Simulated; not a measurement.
Ra3+, configuration [Hg] 6p5 (the NIST ground configuration).

All-electron calculation, Dirac Kohn-Sham, PBE, spin-unpolarised, spherical densities, point nucleus; open shells are shared between the two j in proportion to 2j + 1. Program: a radial shooting solver on a logarithmic mesh with Libxc functionals.

Energy parts (eV):
total: -681602.93
kinetic: 817677.09
electron-nucleus: -1742346.96
Hartree: 255066.95
exchange-correlation: -12000.02

Orbitals (lengths in bohr, moments of r in powers of bohr; <r^-3> diverges for s and p1/2; r(90%) holds 90 % of the orbital's charge):
| orbital | occ. | eigenvalue (eV) | <r^2> | <r^-3> | r(90%) | <r^4> |
|---|---|---|---|---|---|---|
| 1s1/2 | 2 | -104048.1 | 0.0002958 | - | 0.0268 | 2.468e-07 |
| 2s1/2 | 2 | -19121.14 | 0.004392 | - | 0.0953 | 0.00003427 |
| 2p1/2 | 2 | -18407.38 | 0.003055 | - | 0.0829 | 0.00001987 |
| 2p3/2 | 4 | -15330.68 | 0.004227 | 30080 | 0.0957 | 0.00003509 |
| 3s1/2 | 2 | -4760.456 | 0.02841 | - | 0.232 | 0.001224 |
| 3p1/2 | 2 | -4437.512 | 0.02565 | - | 0.224 | 0.001048 |
| 3p3/2 | 4 | -3737.119 | 0.03185 | 7319 | 0.248 | 0.001588 |
| 3d3/2 | 4 | -3219.252 | 0.02405 | 1296 | 0.223 | 0.001019 |
| 3d5/2 | 6 | -3074.098 | 0.02571 | 1022 | 0.229 | 0.001150 |
| 4s1/2 | 2 | -1186.253 | 0.1334 | - | 0.492 | 0.02557 |
| 4p1/2 | 2 | -1042.998 | 0.1340 | - | 0.497 | 0.02641 |
| 4p3/2 | 4 | -864.6940 | 0.1628 | 1879 | 0.547 | 0.03882 |
| 4d3/2 | 4 | -634.6548 | 0.1647 | 308.2 | 0.561 | 0.04216 |
| 4d5/2 | 6 | -601.5522 | 0.1741 | 237.0 | 0.576 | 0.04704 |
| 4f5/2 | 6 | -300.4723 | 0.1748 | 56.30 | 0.602 | 0.05615 |
| 4f7/2 | 8 | -292.2415 | 0.1799 | 52.97 | 0.610 | 0.05933 |
| 5s1/2 | 2 | -265.8733 | 0.5994 | - | 1.04 | 0.5071 |
| 5p1/2 | 2 | -212.6711 | 0.6625 | - | 1.10 | 0.6320 |
| 5p3/2 | 4 | -173.5409 | 0.8093 | 409.8 | 1.21 | 0.9450 |
| 5d3/2 | 4 | -96.4868 | 1.086 | 52.86 | 1.43 | 1.818 |
| 5d5/2 | 6 | -90.9145 | 1.156 | 40.04 | 1.48 | 2.060 |
| 6s1/2 | 2 | -58.1387 | 3.030 | - | 2.34 | 13.09 |
| 6p1/2 | 1.66667 | -43.5841 | 3.825 | - | 2.65 | 21.30 |
| 6p3/2 | 3.33333 | -37.3393 | 4.729 | 64.50 | 2.94 | 32.45 |

The highest occupied level is 6p3/2 at -37.339 eV. The density falls to 0.001 e/bohr^3 at r = 3.74 bohr. Summed over all electrons, <r^2> = 51.13 bohr^2, which gives a Langevin (diamagnetic) susceptibility term of -40.5 x 10^-6 cm^3/mol. For comparison, the ionisation energy in NIST's Atomic Spectra Database is 41 eV (theoretical). In exact Kohn-Sham theory the highest level is minus the ionisation energy, but local and semilocal functionals leave it too shallow, through self-interaction and a potential that decays too fast; potentials with the right tail come closer.

Beside tabulated values, note that spin-unpolarised runs miss the spin-polarisation part of the exchange energy of open shells.

Cost: the run behind this took 0.21 s on one thread (processor not recorded).
